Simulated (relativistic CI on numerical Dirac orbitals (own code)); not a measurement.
Radial parameters of Bh⁸⁺

Calculated at this level of theory: Dirac-Coulomb-Breit CI, separate exchange-only KLI orbitals for each configuration, model QED (radiative potential, 1s self-energy scaled to tabulated hydrogen-like ionisation energies), unscaled Slater integrals (own radial code, finite nucleus).

Slater integrals F^k, G^k are unscaled and averaged over j, outside the closed core [Xe] 4f14 5d10; ζ comes from projecting the Hamiltonian with its Breit term on Σ l·s of the shell.

- 5f13 6s2 6p6: ζ(5f) = 9234.5 cm⁻¹; <r>(5f) = 0.8057, <r^2>(5f) = 0.7554 (bohr units).
- 5f14 6s2 6p5: ζ(6p) = 172250 cm⁻¹; <r>(6p) = 1.238, <r^2>(6p) = 1.712 (bohr units).
- 5f13 6s2 6p5 6d: ζ(5f) = 9190, F^2(5f,6p) = 79274, G^2(5f,6p) = 42519, G^4(5f,6p) = 33354, ζ(6p) = 177250, F^2(5f,6d) = 51980, F^4(5f,6d) = 27487, G^1(5f,6d) = 19665, G^3(5f,6d) = 17803, G^5(5f,6d) = 14430, F^2(6p,6d) = 71103, G^1(6p,6d) = 78953, G^3(6p,6d) = 50832, ζ(6d) = 10081 cm⁻¹; <r>(5f) = 0.8028, <r^2>(5f) = 0.7493, <r>(6p) = 1.225, <r^2>(6p) = 1.679, <r>(6d) = 1.567, <r^2>(6d) = 2.736 (bohr units).

Averages of the first 10 configurations, taken without configuration mixing, which lowers the lowest level and can move excited configurations by several eV; other configurations of the list can lie among them:

| Configuration | Parity | States | Average energy above the lowest level (eV) |
| --- | --- | --- | --- |
| 5f13 6s2 6p6 | odd | 14 | 3.9 |
| 5f14 6s2 6p5 | odd | 6 | 10.8 |
| 5f13 6s2 6p5 6d | even | 840 | 58.0 |
| 5f12 6s2 6p6 6d | even | 910 | 53.8 |
| 5f13 6s2 6p5 6f | odd | 1176 | 98.5 |
| 5f14 6s 6p6 | even | 2 | 69.0 |
| 5f12 6s2 6p6 7s | even | 182 | 65.4 |
| 5f13 6s2 6p5 7s | even | 168 | 68.8 |
| 5f12 6s2 6p6 5g | even | 1638 | 112.6 |
| 5f13 6s 6p6 6d | odd | 280 | 117.1 |

The run behind this took 3 s of wall time on one thread of AMD EPYC 7R43 (Zen 3). The host was shared, so the time is rough.
